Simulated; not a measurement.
Total energies of Nb(CH2)(SMe)3 (C4H11NbS3) from the program at PBE-D4/def2-TZVP, gas phase (1 Eh = 27.2114 eV = 2625.5 kJ/mol). The reference geometry is relaxed at PBE-D4/def2-SVP.

```json
{"state": "charge 0 singlet", "geometry": "reference", "energy (Eh)": "-1410.10356"}
{"state": "charge 1 doublet", "geometry": "reference", "energy (Eh)": "-1409.81056"}
{"state": "free Nb atom (sextet)", "geometry": "–", "energy (Eh)": "-56.83927"}
{"state": "free C atom (triplet)", "geometry": "–", "energy (Eh)": "-37.79597"}
{"state": "free H atom (doublet)", "geometry": "–", "energy (Eh)": "-0.49962"}
{"state": "free S atom (triplet)", "geometry": "–", "energy (Eh)": "-397.93833"}
```

In the def2 sets Nb takes a core potential; there is no spin–orbit coupling.

(1) Work out the vertical ionisation energy to the doublet.

(2) What is the binding energy per atom against free atoms?

(1) E(charge 1 doublet) − E(charge 0 singlet) = -1409.81056 − (-1410.10356) = 0.29300 Eh = 7.97 eV. For comparison, −ε of the highest occupied level is 5.67 eV at this level, 2.30 eV less.

(2) Atoms: 1 × (-56.83927) + 4 × (-37.79597) + 11 × (-0.49962) + 3 × (-397.93833) = -1407.33396 Eh. Binding: -1407.33396 − (-1410.10356) = 2.76960 Eh = 75.36 eV, or 3.97 eV for each of 19 atoms (no zero-point energy, no counterpoise term).

At PBE-D4/def2-TZVP the gap within one spin of the charge 1 doublet nearly closes, so an electron or hole may be smeared out by delocalisation error.

Cost: of two timed runs behind this (PBE-D4/def2-TZVP single point; inputs of 19 atoms), the shorter took 4.4 s of wall time and the longer 13 s, on one NVIDIA H100 GPU, with 2 threads of AMD EPYC 7R13. Launch command: `dft run in.yaml --threads 2 --pin off --events-out ev --progress --plain --max-ram 32768MiB --backend cuda --devices 0, --max-vram 18GiB`. The hosts and some GPUs were shared with other jobs. The program was a development build.
